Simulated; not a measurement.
Results of a calculation; reference values are marked as such.
Task: Fm+, 99 electrons, occupied as [Rn] 5f12 7s1. Code: a radial shooting solver on a logarithmic mesh with Libxc functionals. Model: Dirac Kohn-Sham, PBE, spin-unpolarised, spherical densities, finite nucleus; open shells are shared between the two j in proportion to 2j + 1; Fermi nuclear charge, rms radius 5.89 fm (estimated from 0.836 A^(1/3) + 0.57 fm). Some entries of the table are withheld. Estimate them.

orbital,occ.,eigenvalue (hartree),r(max) (bohr)
1s1/2,2,(1),0.006922
2s1/2,2,-1008.119,0.04254
2p1/2,2,-976.5176,0.02952
2p3/2,4,-761.6747,0.03955
3s1/2,2,-261.1936,0.1207
3p1/2,2,-246.3832,0.1110
3p3/2,4,-195.8098,0.1307
3d3/2,4,-172.4566,0.09983
3d5/2,6,-162.7384,0.1049
4s1/2,2,-69.77549,0.2676
4p1/2,2,-62.85378,0.2626
4p3/2,4,-49.12579,0.2998
4d3/2,4,-38.18475,0.2864
4d5/2,6,-35.74715,0.2967
4f5/2,6,-21.32972,0.2476
4f7/2,8,-20.65272,0.2520
5s1/2,2,-16.17358,(2)
5p1/2,2,(3),0.5551
5p3/2,4,(4),0.6292
5d3/2,4,-5.55664,0.6659
5d5/2,6,-5.03141,0.6890
6s1/2,2,-2.43522,1.143
6p1/2,2,-1.58604,1.239
6p3/2,4,-1.04864,1.461
5f5/2,5.14286,-0.46868,0.8176
5f7/2,6.85714,-0.39662,0.8354
7s1/2,1,-0.35139,(5)

Result: 
(1) 1s1/2 eigenvalue (hartree): -5223.681
(2) 5s1/2 r(max) (bohr): 0.5444
(3) 5p1/2 eigenvalue (hartree): -13.30780
(4) 5p3/2 eigenvalue (hartree): -9.75524
(5) 7s1/2 r(max) (bohr): 3.028

The run behind this took 0.25 s of wall time on one thread (processor not recorded).
